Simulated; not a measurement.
Consider the redistribution: `C[O][Mg][CH3]` + `O[SiH2]O[SiH](O)O` → `C[O][MgH]` + `CO[SiH2]O[SiH](O)O`.

Computed with an electronic-structure code on PBE0-D4/def2-TZVP structures; ΔE is electronic, products minus reactants. CCSD(T)/CBS adds triple-zeta CCSD(T) − MP2 to the extrapolated MP2 energy (def2 sets, frozen cores). For Mg outer-core shells are correlated without core-valence functions, which leaves a few kJ/mol of doubt a bond. Each species was taken in one conformer, which may not be the lowest.

```tsv
species	CCSD(T)/CBS(def2) energy (Eh)
`C[O][Mg][CH3]`	-354.81061
`O[SiH2]O[SiH](O)O`	-882.73073
`C[O][MgH]`	-315.53638
`CO[SiH2]O[SiH](O)O`	-921.97053
```

Q: Work out ΔE.

A: ΔE = (-315.53638) + (-921.97053) − (-354.81061) − (-882.73073) = 0.03443 Eh = +90.4 kJ/mol.

Largest T1 diagnostic among the species: 0.012.

The D4 term adds −5.6 kJ/mol with B3LYP and −3.3 kJ/mol with PBE0; it sums over pairs of atoms, weighted by their polarisabilities, and B3LYP, whose exchange is more repulsive, gets the larger term. In def2-TZVPP, CCSD(T) changes the Hartree–Fock value by +19.0 kJ/mol (the triples alone add +1.4 kJ/mol) and MP2 changes it by +28.0 kJ/mol.

B3LYP here is the variant with VWN-RPA as its local correlation; programs differ in this.

Wall times of runs on species here (7 to 15 atoms): PBE0-D4/def2-TZVPP single point (4 runs), 1.6 to 16 s each on 2 threads, plus one NVIDIA H100 GPU for 2 of the runs; PBE0-D4/def2-TZVP vibrational analysis (2 runs), 50 s to 2.4 min each on 2 threads. The processor was AMD EPYC 7R13 (where recorded). Some hosts and some GPUs were shared, so the times are rough. The program was a development build.
